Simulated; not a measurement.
Geometry (Å), basis def2-TZVPD:
```xyz
11

C     -2.26224    -0.10725    -0.05405
C     -0.77427    -0.15620     0.09162
C     -0.02846    -0.97416     0.89581
C      1.38505    -0.75286     0.78740
C      1.82345     0.23122    -0.08984
S      0.34608     0.86923    -0.77765
H     -2.67690     0.87302     0.21154
H     -2.73589    -0.84877     0.59728
H     -2.58963    -0.31704    -1.07984
H     -0.48140    -1.71705     1.54980
H      2.08547    -1.34245     1.37807
```

Output of a run of the program:

```
Functional definition: CAM-B3LYP
integrals: 0.30 GiB planned
1421 factors; their error is unknown
integrals: 0.34 GiB planned
558 factors; integrals over basis functions are off by at most 3.6e-5 eV
mean field: 2.66 GiB planned
mean field evaluation 1: about -16094.2862 eV, gradient 4.9e1 eV
mean field evaluation 2: about -16090.1188 eV, gradient 6.3e1 eV
mean field evaluation 4: about -16100.3011 eV, gradient 4.8e0 eV
mean field evaluation 8: about -16100.3619 eV, gradient 3.8e-1 eV
mean field evaluation 16: about -16100.3646 eV, gradient 8.0e-3 eV
mean field -16100.36455153 eV, -591.6774840498 hartree, gradient 5.0e-5 eV, S^2 0.000000; 0 other end points of the search recorded, 0 dependent functions left out
the calculation of the forces begins
reference -16100.36469679 eV, -591.6774893879 hartree; 26, 26 occupied and 250, 250 virtual orbitals, 1421 factors
Total energy: -16100.36469679 eV, -591.6774893879 hartree
Atom 0 at    -2.262237    -0.107248    -0.054054 Å, force    -0.019440     0.025574    -0.024881 eV/Å
Atom 1 at    -0.774270    -0.156198     0.091616 Å, force     0.380471    -0.090257     0.108889 eV/Å
Atom 2 at    -0.028461    -0.974157     0.895806 Å, force    -0.126301     0.282162    -0.268560 eV/Å
Atom 3 at     1.385047    -0.752857     0.787397 Å, force     0.060098     0.197514    -0.177956 eV/Å
Atom 4 at     1.823446     0.231217    -0.089843 Å, force    -0.436194    -0.198060     0.153042 eV/Å
Atom 5 at     0.346075     0.869233    -0.777649 Å, force     0.026414    -0.271409     0.251901 eV/Å
Atom 6 at    -2.676904     0.873024     0.211540 Å, force     0.040896    -0.053979    -0.006774 eV/Å
Atom 7 at    -2.735891    -0.848769     0.597280 Å, force     0.042778     0.032759    -0.027298 eV/Å
Atom 8 at    -2.589630    -0.317036    -1.079835 Å, force     0.036574     0.004960     0.057183 eV/Å
Atom 9 at    -0.481396    -1.717050     1.549805 Å, force     0.027007     0.032992    -0.028578 eV/Å
Atom 10 at     2.085475    -1.342446     1.378067 Å, force    -0.032304     0.037745    -0.036967 eV/Å
Dipole moment:    -1.305552    -0.278682     0.168585 e Å
```

Question: Write an input that produces this run.

Answer: This is not unique; one that fits is 
Input:
```yaml
crystal:
  periodic: [false, false, false]
  atoms:
    - {symbol: C, position_ang: [-2.26223709, -0.10724821, -0.05405423]}
    - {symbol: C, position_ang: [-0.77427014, -0.15619781, 0.09161600]}
    - {symbol: C, position_ang: [-0.02846144, -0.97415679, 0.89580600]}
    - {symbol: C, position_ang: [1.38504663, -0.75285681, 0.78739689]}
    - {symbol: C, position_ang: [1.82344582, 0.23121678, -0.08984316]}
    - {symbol: S, position_ang: [0.34607524, 0.86923333, -0.77764906]}
    - {symbol: H, position_ang: [-2.67690430, 0.87302419, 0.21154013]}
    - {symbol: H, position_ang: [-2.73589117, -0.84876885, 0.59727969]}
    - {symbol: H, position_ang: [-2.58962956, -0.31703641, -1.07983506]}
    - {symbol: H, position_ang: [-0.48139608, -1.71704952, 1.54980464]}
    - {symbol: H, position_ang: [2.08547466, -1.34244566, 1.37806655]}
basis:
  gaussian:
    orbitals: def2-TZVPD
hamiltonian:
  xc: {name: CAM-B3LYP}
total_charge: -1
output: {forces: true}
```
